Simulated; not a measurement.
Initial-state core-level shifts of neutral astatine when its valence configuration changes from [Hg] 6p5. Calculated with a radial shooting solver on a logarithmic mesh with Libxc functionals: Dirac Kohn-Sham, PBE, spin-unpolarised, spherical densities, point nucleus; open shells fill j = l - 1/2 first. Shifts are changes of the shell-averaged eigenvalues in eV (positive: less bound).

valence                         2s      3s      4f      5p
[Xe] 4f14 5d9 6s2 6p6       -6.996  -6.859  -6.644  -5.659
[Xe] 4f14 5d9.5 6s2 6p5.5   -3.485  -3.419  -3.316  -2.838
[Xe] 4f14 5d10 6s1 6p6      -1.942  -1.951  -1.944  -1.892
[Xe] 4f14 5d10 6s1.5 6p5.5  -0.981  -0.985  -0.982  -0.956

Timing: 5 timed runs behind this took 0.28 to 0.32 s of wall time each (median 0.32 s), on one thread (processor not recorded).
